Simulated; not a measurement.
Computed order of ionisation of argon. At each step one electron was removed from each of the four highest sub-shells of the ion before, moves of one valence electron (up to charge 6) and the configuration listed by NIST were tried, and the lowest configuration was kept. Method: scalar-relativistic Kohn-Sham, PBE, spin-polarised, spherical densities, finite nucleus; Fermi nuclear charge, rms radius of each element as measured or else 0.836 A^(1/3) + 0.57 fm; computed with a radial shooting solver on a logarithmic mesh with Libxc functionals. Open shells are filled with parallel spins first.

Ar: lowest configuration found [Ar]; NIST configuration same; IE (eV) 15.795; NIST IE (eV) 15.760; kind exp.
Ar+: lowest configuration found [Ne] 3s2 3p5; NIST configuration same; margin to the next tried (eV) 14.545; IE (eV) 27.689; NIST IE (eV) 27.630; kind exp.
Ar2+: lowest configuration found [Ne] 3s2 3p4; NIST configuration same; margin to the next tried (eV) 15.050; IE (eV) 40.494; NIST IE (eV) 40.74; kind semi-emp.
Ar3+: lowest configuration found [Ne] 3s2 3p3; NIST configuration same; margin to the next tried (eV) 15.538; IE (eV) 59.206; NIST IE (eV) 59.6; kind semi-emp.
Ar4+: lowest configuration found [Ne] 3s2 3p2; NIST configuration same; margin to the next tried (eV) 10.565; IE (eV) 74.880; NIST IE (eV) 74.8; kind semi-emp.
Ar5+: lowest configuration found [Ne] 3s2 3p1; NIST configuration same; margin to the next tried (eV) 12.143; IE (eV) 91.038; NIST IE (eV) 91.29; kind exp.
Ar6+: lowest configuration found [Ne] 3s2; NIST configuration same; margin to the next tried (eV) 14.206; IE (eV) 124.32; NIST IE (eV) 124.4; kind semi-emp.
Ar7+: lowest configuration found [Ne] 3s1; NIST configuration same; margin to the next tried (eV) 245.41; IE (eV) 144.43; NIST IE (eV) 143.46; kind semi-emp.
Ar8+: lowest configuration found [Ne]; NIST configuration same; margin to the next tried (eV) 251.11; IE (eV) 423.32; NIST IE (eV) 422.6; kind semi-emp.
Ar9+: lowest configuration found [He] 2s2 2p5; NIST configuration same; margin to the next tried (eV) 63.211; IE (eV) 480.47; NIST IE (eV) 479.8; kind semi-emp.
Ar10+: lowest configuration found [He] 2s2 2p4; NIST configuration same; margin to the next tried (eV) 59.990; IE (eV) 538.67; NIST IE (eV) 540; kind semi-emp.
Ar11+: lowest configuration found [He] 2s2 2p3; NIST configuration same; margin to the next tried (eV) 56.304; IE (eV) 621.26; NIST IE (eV) 619.0; kind semi-emp.
Ar12+: lowest configuration found [He] 2s2 2p2; NIST configuration same; margin to the next tried (eV) 26.750; IE (eV) 687.31; NIST IE (eV) 685.5; kind semi-emp.
Ar13+: lowest configuration found [He] 2s2 2p1; NIST configuration same; margin to the next tried (eV) 26.738; IE (eV) 754.05; NIST IE (eV) 755.1; kind semi-emp.

Reference values: NIST Atomic Spectra Database (exp. = measured, semi-emp. = semi-empirical, theory = theoretical value adopted there). Open shells are spherical and high-spin; term and fine-structure splittings are not resolved.

Run times: 15 timed runs behind this took 0.05 to 3.5 s of wall time each (median 0.1 s), on one thread (processor not recorded).
